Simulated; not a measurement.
Problem. All-electron atom: Mc in [Rn] 5f14 6d10 7s2 7p3 (a chosen configuration; the ground configuration is not known). Calculated with a radial shooting solver on a logarithmic mesh with Libxc functionals: scalar-relativistic Kohn-Sham, PBEsol, spin-polarised, spherical densities, finite nucleus; open shells are filled with parallel spins first (spin-orbit coupling, left out, can overturn this in heavy ions); Fermi nuclear charge, rms radius 6.1 fm (estimated from 0.836 A^(1/3) + 0.57 fm). Some entries of the table are withheld. Estimate them.

orbital,occ.,eigenvalue (Ry),<r> (bohr),r(max) (bohr)
1s up,1,-15198.65,0.009302,0.004879
1s down,1,-15198.65,0.009302,0.004879
2s up,1,-3136.964,0.03911,0.03247
2s down,1,-3136.963,0.03911,0.03247
2p up,3,-2308.983,0.04013,0.03070
2p down,3,-2308.982,0.04013,0.03070
3s up,1,-846.6822,0.1025,0.09461
3s down,1,-846.6812,0.1025,0.09461
3p up,3,-626.6927,0.1132,0.1042
3p down,3,-626.6918,0.1132,0.1042
3d up,5,-500.6162,0.1048,0.08664
3d down,5,-500.6155,0.1048,0.08664
4s up,1,-245.4691,0.2186,0.2100
4s down,1,-245.4680,0.2186,0.2100
4p up,3,-174.3858,0.2479,0.2377
4p down,3,-174.3846,0.2479,0.2377
4d up,5,-126.4963,0.2563,0.2408
4d down,5,-126.4951,0.2563,0.2408
4f up,7,-83.04820,0.2425,0.2023
4f down,7,-83.04702,0.2425,0.2023
5s up,1,-65.69567,0.4292,0.4170
5s down,1,-65.69352,0.4292,0.4170
5p up,3,-41.84377,0.5004,0.4818
5p down,3,-41.84172,0.5004,0.4818
5d up,5,-24.20931,0.5624,0.5290
5d down,5,-24.20668,0.5623,0.5290
6s up,1,-12.96250,0.8614,0.8167
6s down,1,-12.95688,0.8615,0.8167
5f up,7,-8.20918,0.6558,0.5769
5f down,7,-8.20562,0.6558,0.5769
6p up,3,(1),1.077,0.9938
6p down,3,(2),1.076,0.9940
6d up,5,-1.59315,1.478,1.254
6d down,5,-1.56826,1.461,1.251
7s up,1,-1.38134,(3),1.817
7s down,1,-1.30084,(4),1.796
7p up,3,-0.35461,3.223,2.662
7p down,0,-0.22361,3.253,2.618

Solution. 
(1) 6p up eigenvalue (Ry): -6.30040
(2) 6p down eigenvalue (Ry): -6.29554
(3) 7s up <r> (bohr): 2.071
(4) 7s down <r> (bohr): 2.034

Timing: the calculation behind this took 0.5 s of wall time on one thread (processor not recorded).
